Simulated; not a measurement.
Molecule: selenium dioxide, SeO$_{2}$ (charge 0, singlet). SMILES: O=[Se]=O
Geometry: optimised at B3LYP-D3(BJ)/def2-TZVP.

Wanted: vertical triplet-singlet gap, E(triplet) - E(singlet), in eV. Conventions: each state is the SCF solution reached for its charge and spin; open shells spin-unrestricted; no dispersion term unless named; 6-31G* and kin with 6d, 5d where marked; non-relativistic; no spin-orbit coupling. Ab initio and DFT rows: single points at B3LYP-D3(BJ) geometries. Levels can end on unlike triplets.

```json
[
 {"species": "charge 0, triplet", "coefficient": "+1", "E at B3LYP/6-31G*, Eh": "-2551.57015", "E at B3LYP/def2-TZVPD, Eh": "-2551.95453"},
 {"species": "charge 0, singlet", "coefficient": "-1", "E at B3LYP/6-31G*, Eh": "-2551.65566", "E at B3LYP/def2-TZVPD, Eh": "-2552.03956"}
]
```

 1 Eh = 27.2114 eV.

Compute it at each level from the table.


- B3LYP/6-31G*: the sum of coefficient times E is 0.08551 Eh, or 2.327 eV. Result: 2.33 eV.
- B3LYP/def2-TZVPD: the sum of coefficient times E is 0.08503 Eh, or 2.314 eV. Result: 2.31 eV.
